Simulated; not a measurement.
Values are calculated unless marked as measured or tabulated.
Fm4+, configuration [Rn] 5f8 7s2 (not the ground configuration).

Level of theory: scalar-relativistic Kohn-Sham, RPBE, spin-polarised, spherical densities, finite nucleus; open shells are filled with parallel spins first (spin-orbit coupling, left out, can overturn this in heavy ions); Fermi nuclear charge, rms radius 5.89 fm (estimated from 0.836 A^(1/3) + 0.57 fm) (a radial shooting solver on a logarithmic mesh with Libxc functionals).

Energy parts (hartree):
total: -34688.9133
kinetic: 42386.6356
electron-nucleus: -89054.8718
Hartree: 12527.9730
exchange-correlation: -548.6500

Orbitals (lengths in bohr, moments of r in powers of bohr):
| orbital | occ. | eigenvalue (hartree) | <r^4> |
|---|---|---|---|
| 1s up | 1 | -5241.544 | 1.239e-07 |
| 1s down | 1 | -5241.544 | 1.239e-07 |
| 2s up | 1 | -1014.903 | 0.00001623 |
| 2s down | 1 | -1014.901 | 0.00001623 |
| 2p up | 3 | -816.3172 | 0.00001625 |
| 2p down | 3 | -816.3159 | 0.00001625 |
| 3s up | 1 | -264.7841 | 0.0005708 |
| 3s down | 1 | -264.7467 | 0.0005707 |
| 3p up | 3 | -210.6885 | 0.0007309 |
| 3p down | 3 | -210.6484 | 0.0007308 |
| 3d up | 5 | -169.6345 | 0.0005720 |
| 3d down | 5 | -169.6028 | 0.0005718 |
| 4s up | 1 | -72.42652 | 0.01105 |
| 4s down | 1 | -72.40346 | 0.01105 |
| 4p up | 3 | -54.81052 | 0.01609 |
| 4p down | 3 | -54.79185 | 0.01608 |
| 4d up | 5 | -39.16897 | 0.01976 |
| 4d down | 5 | -39.14770 | 0.01972 |
| 4f up | 7 | -23.36263 | 0.02005 |
| 4f down | 7 | -23.32742 | 0.01998 |
| 5s up | 1 | -18.56182 | 0.1789 |
| 5s down | 1 | -18.45054 | 0.1774 |
| 5p up | 3 | -12.90764 | 0.3009 |
| 5p down | 3 | -12.76669 | 0.2984 |
| 5d up | 5 | -7.52141 | 0.5548 |
| 5d down | 5 | -7.36067 | 0.5542 |
| 5f up | 7 | -2.51657 | 2.090 |
| 5f down | 1 | -2.35996 | 2.270 |
| 6s up | 1 | -4.39006 | 3.471 |
| 6s down | 1 | -4.26101 | 3.614 |
| 6p up | 3 | -2.89911 | 7.550 |
| 6p down | 3 | -2.81109 | 8.012 |
| 7s up | 1 | -1.42204 | 73.21 |
| 7s down | 1 | -1.40345 | 76.40 |

The highest occupied level is 7s down at -38.190 eV. Spin moment in Bohr magnetons: 6. Summed over all electrons, <r^2> = 54.12 bohr^2, which gives a Langevin (diamagnetic) susceptibility term of -42.9 x 10^-6 cm^3/mol. The density falls to 0.001 e/bohr^3 at r = 3.98 bohr.

Run time: the calculation behind this took 0.45 s of wall time on one thread (processor not recorded).
